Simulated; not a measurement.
The first iterations of a band of CF3 + GeH4O (10 atoms, charge 0, multiplicity 2).

The calculation used UKS PBE/def2-SVP.

```json
{
 "movable images": "5",
 "climbing image": "yes",
 "spring": "5.0 eV/Å²",
 "optimiser": "quadratic models (default)",
 "start path": "through a guess of the saddle point",
 "force threshold": "0.05 eV/Å",
 "iteration limit": "60",
 "end points": "relaxed"
}
```

Image 0:

```xyz
10
Properties=species:S:1:pos:R:3
Ge 0.019 -0.059 -0.260
H 0.138 0.000 1.300
H 1.414 -0.005 -0.922
H -0.884 1.112 -0.750
O -0.650 -1.648 -0.793
H -1.567 -1.758 -0.482
C 0.063 0.067 3.809
F -0.696 -0.971 4.145
F 1.282 -0.041 4.327
F -0.510 1.214 4.161
```

Image 6:

```xyz
10
Properties=species:S:1:pos:R:3
Ge 0.003 -0.074 -0.467
H 0.189 0.118 2.607
H 1.401 -0.070 -1.165
H -0.928 1.060 -1.044
O -0.669 -1.691 -0.928
H -1.627 -1.734 -0.742
C 0.092 0.086 3.720
F -0.639 -0.981 4.091
F 1.305 -0.002 4.293
F -0.517 1.199 4.168
```

| iteration | highest image above the first end (eV) | largest band force component (eV/Å) |
| --- | --- | --- |
| 1 | 0.106 | 4.359 |
| 2 | 0.009 | 1.830 |
| 3 | 0.002 | 2.611 |
| 4 | 0.001 | 0.827 |
| 5 | 0.001 | 0.470 |

Problem. Does the band converge within its limit, and where does its top end?

Solution. The forces met the threshold. It ended after 17 iterations with the highest image 0.001 eV above the first end. The top lies less than 8 meV above the higher end, about what the thresholds resolve: that end is a shoulder or a very shallow well. A vibrational analysis at the climbing image gives no mode beyond 40i cm⁻¹: the surface is too flat there to confirm a saddle point.

Run time: 4.7 min on 4 threads of Arm Neoverse N1, on a shared host, peak memory 0.21 GiB.
